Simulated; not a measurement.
Consider the redistribution: `BB(C)[SiH2]F` + `CN(C)[SiH3]` → `BN(C)[SiH3]` + `CB(C)[SiH2]F`.

Program: an electronic-structure code. Geometries: PBE0-D4/def2-TZVP. ΔE: electronic, gas phase. CBS: MP2 limit from def2 TZ/QZ plus the TZ coupled-cluster correction, frozen cores. DFT in def2-TZVPP. Each species was taken in one conformer, which may not be the lowest.

| level | ΔE (kJ/mol) |
| --- | --- |
| r2SCAN | -214.9 |
| HF/def2-QZVPP | -219.1 |

What does CCSD(T)/CBS give? (An estimate is asked.)

Computed: -224.4 kJ/mol. The listed levels differ from it by 9.5, 5.3 kJ/mol.

Largest T1 diagnostic among the species: 0.013.

From PBE to PBE0 (25 % exact exchange), in def2-TZVPP and without D4, ΔE moves by −4.5 kJ/mol. In def2-TZVPP, CCSD(T) changes the Hartree–Fock value by −5.0 kJ/mol (the triples alone add −1.3 kJ/mol) and MP2 changes it by −12.3 kJ/mol.

CCSD(T)/CBS has its own doubt, a few kJ/mol and more with outer-core shells, so smaller differences from it don't rank the levels.

Wall times of runs on species here: CCSD(T)/def2-TZVPP single point (4 runs), 70 s to 11 min each. They ran on 2 to 4 threads of various Arm Neoverse and Intel Xeon processors (where recorded). Some shared hosts; development build.
